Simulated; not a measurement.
The cation of `OC1=[C]([GaH2])B1Cl` at the neutral geometry.

```yaml
crystal:
  periodic: [false, false, false]
  atoms:
    - {symbol: O, position_ang: [2.139042, 0.299724, -1.029098]}
    - {symbol: C, position_ang: [0.900223, 0.623876, -0.703898]}
    - {symbol: C, position_ang: [-0.151345, 0.118059, -0.002995]}
    - {symbol: Ga, position_ang: [-0.990792, -1.244010, 1.077950]}
    - {symbol: B, position_ang: [-0.289580, 1.444020, -0.668412]}
    - {symbol: Cl, position_ang: [-1.263129, 2.826410, -1.026334]}
    - {symbol: H, position_ang: [2.358789, -0.561600, -0.649386]}
    - {symbol: H, position_ang: [-1.811276, -2.369829, 0.367062]}
    - {symbol: H, position_ang: [-0.891931, -1.136652, 2.635110]}
basis:
  gaussian: {orbitals: def2-TZVPP}
total_charge: 1
magnetization: {spin_polarized: true, initial_magnetization: 1}
hamiltonian: {xc: r2scan, dispersion: d4}
```

```sh
$ dft run in.yaml --threads 2 --pin off --events-out ev --progress --plain --max-ram 22528MiB --backend cpu
```

It prints (some lines left out):

```
Functional definition: r2SCAN
1519 factors; their error is unknown
mean field evaluation 1: about -69709.0273 eV, gradient 7.3e1 eV
mean field evaluation 2: about -69372.3699 eV, gradient 2.2e2 eV
mean field evaluation 4: about -69721.1794 eV, gradient 5.4e1 eV
mean field evaluation 8: about -69735.5494 eV, gradient 1.2e0 eV
mean field evaluation 16: about -69735.5302 eV, gradient 4.6e-3 eV
mean field -69735.53023009 eV, -2562.7334675158 hartree, gradient 9.4e-6 eV, S^2 0.753628; 4 other end points of the search recorded, 0 dependent functions left out
reference -69735.53024648 eV, -2562.7334681180 hartree; 38, 37 occupied and 218, 219 virtual orbitals, 1519 factors
Total energy: -69735.58353556 eV, -2562.7354264555 hartree
```

Run time 27 s (2 threads of an AMD EPYC 7R13 on a shared host); peak host memory 0.63 GiB.
